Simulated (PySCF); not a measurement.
CH3Cl2Si, SMILES C[Si](Cl)Cl (connectivity only; charge and spin as stated), charge +1, multiplicity 1. Heavy atoms are numbered as in [CH3:1][Si:2]([Cl:3])[Cl:4]. Hydrogens are named by the atom that carries them.

The structure is a stationary point at r2SCAN-D4/def2-SVP. The spin state was assumed, not searched. The isomer is the one that the SMILES or the coordinates give; other isomers of the formula were not compared.

Computed with CAM-B3LYP/def2-TZVPD in PySCF.

Mulliken values depend strongly on the basis, most of all with diffuse functions as here. Atomic charges (e), one atom of each kind:

| atom | Mulliken | IAO | meta-Löwdin |
|---|---|---|---|
| C1 (CH3) | -0.80 | -0.75 | -0.60 |
| Si2 | 0.80 | 1.28 | 1.15 |
| Cl3 | -0.01 | -0.10 | -0.07 |
| H on C1 | 0.35 | 0.23 | 0.20 |
